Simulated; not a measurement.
Results of a calculation; reference values are marked as such.
Valence configurations of neutral rutherfordium (all share [Rn]). Code: a radial shooting solver on a logarithmic mesh with Libxc functionals. Model: Dirac Kohn-Sham, PBE, spin-unpolarised, spherical densities, finite nucleus; open shells are shared between the two j in proportion to 2j + 1; Fermi nuclear charge, rms radius 5.95 fm (estimated from 0.836 A^(1/3) + 0.57 fm). Energies are relative to 5f14 6d2 7s2; eigenvalues in eV.

valence	E (eV)	e(5f5/2)	e(5f7/2)	e(6d3/2)	e(6d5/2)	e(7p1/2)
5f14 6d2 7s2	0.000	-18.812	-15.830	-2.729	-1.855	-
5f14 6d1.5 7s2 7p0.5	0.541	-20.148	-17.164	-3.665	-2.711	-2.536
5f14 6d1 7s2 7p1	1.329	-21.573	-18.587	-4.643	-3.610	-3.052
5f14 6d3 7s1	3.697	-18.152	-15.172	-2.442	-1.625	-
5f14 6d2 7s1 7p1	4.682	-20.526	-17.543	-4.089	-3.127	-2.888
5f14 6d4	7.477	-17.679	-14.701	-2.278	-1.508	-
5f14 6d2 7p2	9.691	-22.127	-19.143	-5.316	-4.275	-3.632
5f13 6d3 7s2	16.983	-23.925	-20.824	-3.743	-2.645	-
5f13 6d4 7p1	25.050	-24.593	-21.494	-4.608	-3.504	-2.874
5f13 6d3 7p2	27.432	-27.270	-24.168	-6.481	-5.235	-3.814

NIST lists [Rn] 5f14 6d2 7s2 as the ground configuration; this level of theory agrees among the configurations tried. The energies are those of spherical spin-averaged densities, not of single terms.

Cost: 10 timed runs behind this took 0.25 to 0.31 s of wall time each (median 0.29 s), on one thread (processor not recorded).
